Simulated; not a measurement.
Program: an electronic-structure code.

input.yaml

```yaml
accuracy: low
crystal:
  lattice:
    - [11.518769, 0.0, 0.0]
    - [3.83959, 6.650365, 0.0]
    - [0.0, 0.0, 19.578765]
  atoms:
    - { symbol: H, position: [0.1111111, 0.1666667, 0.0510757] }
    - { symbol: H, position: [0.4444444, 0.1666667, 0.0510757] }
    - { symbol: H, position: [0.7777778, 0.1666667, 0.0510757] }
    - { symbol: H, position: [0.1111111, 0.6666667, 0.0510757] }
    - { symbol: H, position: [0.4444444, 0.6666667, 0.0510757] }
    - { symbol: H, position: [0.7777778, 0.6666667, 0.0510757] }
    - { symbol: Si, position: [0.1111111, 0.1666667, 0.1276894] }
    - { symbol: Si, position: [0.4444444, 0.1666667, 0.1276894] }
    - { symbol: Si, position: [0.7777778, 0.1666667, 0.1276894] }
    - { symbol: Si, position: [0.1111111, 0.6666667, 0.1276894] }
    - { symbol: Si, position: [0.4444444, 0.6666667, 0.1276894] }
    - { symbol: Si, position: [0.7777778, 0.6666667, 0.1276894] }
    - { symbol: Si, position: [-0.1138434, 0.32740186, 0.16051749] }
    - { symbol: Si, position: [0.21678942, 0.33795241, 0.1694413] }
    - { symbol: Si, position: [0.55959749, 0.33065053, 0.15940427] }
    - { symbol: Si, position: [-0.10640945, 0.82781738, 0.15676084] }
    - { symbol: Si, position: [0.22646231, 0.83016998, 0.15586307] }
    - { symbol: Si, position: [0.54550783, 0.84023827, 0.16718593] }
    - { symbol: Si, position: [-0.10133042, 0.28202245, 0.27979343] }
    - { symbol: Si, position: [0.23342609, 0.33696765, 0.28445586] }
    - { symbol: Si, position: [0.57181448, 0.3186649, 0.2780408] }
    - { symbol: Si, position: [-0.1062467, 0.77498961, 0.27637861] }
    - { symbol: Si, position: [0.2073443, 0.84935163, 0.2685933] }
    - { symbol: Si, position: [0.55840139, 0.79717649, 0.28812627] }
    - { symbol: Si, position: [-0.00512006, -0.06091459, 0.30911902] }
    - { symbol: Si, position: [0.30602835, 0.00136087, 0.31991906] }
    - { symbol: Si, position: [0.65157929, 0.00213524, 0.32340364] }
    - { symbol: Si, position: [0.02255585, 0.44449685, 0.31373201] }
    - { symbol: Si, position: [0.34032858, 0.50473098, 0.3105722] }
    - { symbol: Si, position: [0.68525605, 0.47192762, 0.3132362] }
    - { symbol: Cl, position: [0.30857707, 0.02068308, 0.42440985] }
    - { symbol: Cl, position: [0.65314399, 0.02737939, 0.42679037] }
    - { symbol: Cl, position: [-0.00714895, 0.4539877, 0.41800912] }
    - { symbol: Cl, position: [0.35701111, 0.43565124, 0.41741714] }
    - { symbol: Cl, position: [0.71446556, 0.47647633, 0.41385234] }
    - { symbol: Cl, position: [1.0328111, -0.09598356, 0.41084858] }
basis:
  ecutwfc: 420.0
kpoints:
  mp_grid: { grid: [1, 2, 1] }
hamiltonian:
  xc: lda
  pseudopotentials: { kind: paw, paw: { folder: soft_1 } }
scf:
  occupations: { method: fermi_dirac, width: 0.02 }
  lower_state_search: "off"
  max_iter: 52
md:
  timestep: 0.5
  n_steps: 25
  ensemble: nvt_langevin
  temperature: 1800.0
  initial_velocities: maxwell_boltzmann
  seed: 37636
  friction: 0.02
  constraints: [{ sites: [0, 1, 2, 3, 4, 5, 6, 7, 8, 9, 10, 11] }]
  pressure: 1.0
```

Launched with:

```bash
$ dft run input.yaml --threads 2 --pin off --max-ram 5120MiB --backend cpu --events-out ev --progress --plain --runs-dir out
```

Problem. Does this input run?

Solution. The input was rejected before any iteration.

```
Error: invalid value for `md.pressure`: only applies to ensemble: npt_langevin — drop it or switch ensemble
```

Time and hardware: the LDA dynamics run behind this (36 atoms in its input) lasted 0.02 s of wall time on 2 threads of AMD EPYC 9R45 (Zen 5). The host was shared, so the time is rough. The program was a development build.
